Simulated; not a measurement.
All-electron atom: the nobelium ion No2+ in [Rn] 5f14 (the NIST ground configuration).

Method: Dirac Kohn-Sham, PBE, spin-unpolarised, spherical densities, point nucleus; computed with a radial shooting solver on a logarithmic mesh with Libxc functionals.

Energy parts (hartree):
part                       energy
total                 -36811.3357
kinetic                48535.6163
electron-nucleus      -98227.9492
Hartree                13464.8910
exchange-correlation    -583.8938

Orbitals (lengths in bohr, moments of r in powers of bohr; r(90%) holds 90 % of the orbital's charge):
\begin{tabular}{lrrrr}
orbital & occ. & eigenvalue (hartree) & r(90%) & <r> \\ \hline
1s1/2 & 2 & -5512.923 & 0.0217 & 0.01157 \\
2s1/2 & 2 & -1072.752 & 0.0763 & 0.04770 \\
2p1/2 & 2 & -1036.880 & 0.0654 & 0.03802 \\
2p3/2 & 4 & -798.0133 & 0.0810 & 0.04974 \\
3s1/2 & 2 & -279.5691 & 0.185 & 0.1251 \\
3p1/2 & 2 & -263.4393 & 0.178 & 0.1168 \\
3p3/2 & 4 & -206.9152 & 0.207 & 0.1377 \\
3d3/2 & 4 & -182.8080 & 0.184 & 0.1180 \\
3d5/2 & 6 & -172.1522 & 0.191 & 0.1240 \\
4s1/2 & 2 & -75.58905 & 0.386 & 0.2695 \\
4p1/2 & 2 & -68.14180 & 0.387 & 0.2665 \\
4p3/2 & 4 & -52.66084 & 0.441 & 0.3060 \\
4d3/2 & 4 & -41.28590 & 0.442 & 0.2991 \\
4d5/2 & 6 & -38.57843 & 0.457 & 0.3103 \\
4f5/2 & 6 & -23.58882 & 0.448 & 0.2921 \\
4f7/2 & 8 & -22.82787 & 0.455 & 0.2974 \\
5s1/2 & 2 & -17.86188 & 0.769 & 0.5454 \\
5p1/2 & 2 & -14.76834 & 0.797 & 0.5611 \\
5p3/2 & 4 & -10.69428 & 0.915 & 0.6440 \\
5d3/2 & 4 & -6.26608 & 1.02 & 0.7010 \\
5d5/2 & 6 & -5.67044 & 1.06 & 0.7291 \\
5f5/2 & 6 & -0.80836 & 1.66 & 1.031 \\
5f7/2 & 8 & -0.72235 & 1.74 & 1.072 \\
6s1/2 & 2 & -2.89457 & 1.72 & 1.207 \\
6p1/2 & 2 & -1.97603 & 1.95 & 1.345 \\
6p3/2 & 4 & -1.36473 & 2.38 & 1.634 \\
\end{tabular}

The highest occupied level is 5f7/2 at -19.656 eV. The density falls to 0.001 e/bohr^3 at r = 3.46 bohr.

Cost: the calculation behind this needed 0.28 s on one thread (processor not recorded).
